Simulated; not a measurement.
Values are calculated unless marked as measured or tabulated.
Coulomb parameter of the 4d shell of the niobium ion Nb+ in the model configuration [Kr] 4d3 5p1, as a second difference U = [E(n + 0.5) + E(n - 0.5) - 2 E(n)] / (0.5)^2 with all orbitals relaxed. "Bare": the charge of the atom changes with n. "Screened": the 5p shell takes up the change at fixed total charge, which measures U(4d,4d) + U(5p,5p) - 2 U(4d,5p). Level of theory: Dirac Kohn-Sham, LDA (Slater exchange, Perdew-Wang correlation), spin-unpolarised, spherical densities, finite nucleus; open shells are shared between the two j in proportion to 2j + 1; Fermi nuclear charge, rms radius 4.324 fm (a radial shooting solver on a logarithmic mesh with Libxc functionals). Estimate both.

Answer. U(bare) = 9.425 eV, U(screened by 5p) = 1.924 eV.

Run times: 5 timed runs behind this took 0.12 s of wall time each, on one thread (processor not recorded).
